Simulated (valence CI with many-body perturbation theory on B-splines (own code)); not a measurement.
Values are calculated unless marked as measured or tabulated.
## From CI to CI+MBPT in U XLIV

Level of theory: valence CI with perturbative core correlation (CI+MBPT): three valence electrons over a frozen Dirac-Fock core [Kr] 4d10, radial functions for each j: 8 s, 8 p, 9 d, 9 f, 6 g, 3 h, 2 i, with the one-electron correlation potential Σ1 (screened to all orders), the two-electron term Σ2, the three-electron term Σ3, Breit, model QED; selected single and double excitations, second order for the rest, scaled by the run's own slope (own B-spline code, finite nucleus).

No measured spectrum was set against this ion. As an estimate, large intervals hold to a few tenths of a per cent, small ones and those within an open d or f shell to about a per cent. Core correlation moves these levels by up to 6800 cm⁻¹, and in measured spectra 5 to 20 % of such shifts remained as error; rates that hang on mixing are uncertain with them. Only levels of the ground parity were solved; by the run's estimate the other parity begins above the list, which can be wrong where configurations are misplaced.

Each rung adds one term. CI alone is the Dirac-Coulomb CI over the frozen core; QED comes last and gives the full result, which names the levels. Energies are above (4f5/2^3) J=9/2 on the same rung, in eV.

Levels are named by their leading jj configuration (3d3/2^4 stands for four electrons in 3d with j = 3/2), which in mixed levels can hold well under half, so a name can repeat and another be missing. Letters in brackets count levels of one name in rising energy.

| Level | CI alone | Σ1 | Σ2 | Σ3 | Breit | QED | Full |
| --- | --- | --- | --- | --- | --- | --- | --- |
| (4f5/2^3) J=3/2 | 7.277 | +0.0130 | -0.5356 | +0.0708 | +0.2599 | +0.0009 | 7.086 |
| (4f5/2^3) J=5/2 | 11.742 | +0.0270 | -0.5840 | +0.0333 | +0.2532 | +0.0044 | 11.476 |
| (4f5/2^2 4f7/2) J=11/2 [a] | 12.852 | +0.1327 | +0.2011 | +0.0157 | -0.5297 | +0.0524 | 12.724 |
| (4f5/2^2 4f7/2) J=9/2 [a] | 16.888 | +0.1351 | +0.0338 | -0.0302 | -0.4410 | +0.0507 | 16.636 |
| (4f5/2^2 4f7/2) J=13/2 | 19.144 | +0.1567 | +0.0718 | +0.0170 | -0.8163 | +0.0588 | 18.632 |
| (4f5/2^2 4f7/2) J=5/2 [a] | 19.445 | +0.1429 | -0.2633 | +0.0209 | -0.2423 | +0.0526 | 19.156 |
| (4f5/2^2 4f7/2) J=3/2 [a] | 19.512 | +0.1438 | -0.2525 | +0.1394 | -0.1968 | +0.0528 | 19.399 |
| (4f5/2^2 4f7/2) J=7/2 [a] | 19.892 | +0.1443 | -0.1139 | -0.0339 | -0.3851 | +0.0529 | 19.556 |
| (4f5/2^2 4f7/2) J=15/2 | 23.003 | +0.1621 | -0.1230 | +0.0172 | -0.9886 | +0.0586 | 22.129 |
| (4f5/2^2 4f7/2) J=7/2 [b] | 22.935 | +0.1553 | -0.3929 | +0.0282 | -0.2530 | +0.0558 | 22.528 |
| (4f5/2^2 4f7/2) J=1/2 | 25.399 | +0.1543 | -0.6033 | +0.1454 | -0.2117 | +0.0532 | 24.937 |
| (4f5/2^2 4f7/2) J=3/2 [b] | 25.620 | +0.1530 | -0.6536 | +0.1019 | -0.1886 | +0.0530 | 25.085 |
| (4f5/2^2 4f7/2) J=5/2 [b] | 25.616 | +0.1490 | -0.6507 | +0.0851 | -0.1326 | +0.0509 | 25.117 |
| (4f5/2^2 4f7/2) J=11/2 [b] | 25.947 | +0.1606 | -0.4686 | +0.1045 | -0.6269 | +0.0560 | 25.173 |
| (4f5/2^2 4f7/2) J=9/2 [b] | 27.748 | +0.1841 | -0.5137 | +0.0288 | -0.5580 | +0.0645 | 26.954 |
| (4f5/2 4f7/2^2) J=13/2 [a] | 29.373 | +0.2580 | +0.2391 | +0.0114 | -1.0390 | +0.0993 | 28.942 |
| (4f5/2 4f7/2^2) J=9/2 [a] | 32.800 | +0.2705 | +0.0510 | -0.0298 | -0.8729 | +0.1027 | 32.322 |
| (4f5/2 4f7/2^2) J=15/2 | 33.885 | +0.2797 | +0.0567 | +0.0339 | -1.3179 | +0.1061 | 33.044 |
| (4f5/2 4f7/2^2) J=7/2 [a] | 33.524 | +0.2753 | +0.0253 | -0.0244 | -0.7578 | +0.1038 | 33.146 |
| (4f5/2 4f7/2^2) J=11/2 [a] | 34.081 | +0.2727 | +0.1155 | -0.0632 | -0.9952 | +0.1027 | 33.513 |
| (4f5/2 4f7/2^2) J=3/2 [a] | 34.759 | +0.2764 | -0.0815 | +0.1297 | -0.6427 | +0.1035 | 34.544 |
| (4f5/2 4f7/2^2) J=5/2 [a] | 36.966 | +0.2845 | -0.0963 | +0.0599 | -0.7460 | +0.1058 | 36.574 |
| (4f5/2^2 4f7/2) J=7/2 [c] | 37.554 | +0.2260 | -0.7913 | +0.0495 | -0.4298 | +0.0777 | 36.686 |
| (4f5/2 4f7/2^2) J=9/2 [b] | 37.996 | +0.2751 | -0.4090 | +0.0434 | -0.7670 | +0.1013 | 37.240 |
| (4f5/2 4f7/2^2) J=11/2 [b] | 39.175 | +0.2946 | -0.2076 | +0.0480 | -1.0813 | +0.1089 | 38.337 |
| (4f5/2 4f7/2^2) J=1/2 | 38.904 | +0.2863 | -0.3514 | +0.1799 | -0.6582 | +0.1054 | 38.466 |
| (4f5/2 4f7/2^2) J=13/2 [b] | 40.258 | +0.2881 | -0.2215 | +0.1347 | -1.2143 | +0.1054 | 39.350 |
| (4f5/2 4f7/2^2) J=17/2 | 41.613 | +0.2917 | -0.3112 | +0.0461 | -1.5258 | +0.1062 | 40.220 |
| (4f5/2 4f7/2^2) J=3/2 [b] | 41.181 | +0.2935 | -0.5720 | +0.1070 | -0.6635 | +0.1067 | 40.452 |
| (4f5/2 4f7/2^2) J=5/2 [b] | 42.627 | +0.2910 | -0.4845 | +0.0107 | -0.5908 | +0.1046 | 41.958 |
| (4f5/2 4f7/2^2) J=9/2 [c] | 46.500 | +0.3413 | -0.3267 | +0.0830 | -1.0240 | +0.1210 | 45.695 |

The middle columns are the shifts that each term adds.

Task: How does the ionisation energy move along the ladder, and which term matters most?

Result: CI alone 2057.3, + Σ1 2061.3, + Σ2 2068.6, + Σ3 2068.6, + Breit 2068.0, + QED 2068.1 eV. The largest step is Σ2, 7.3 eV. NIST lists 2070 ± 100 eV (theoretical).

Cost: the run behind this took 1.8 min of wall time on one thread of Intel Xeon at 2.3 GHz. The host was shared with other jobs, which can slow a run.
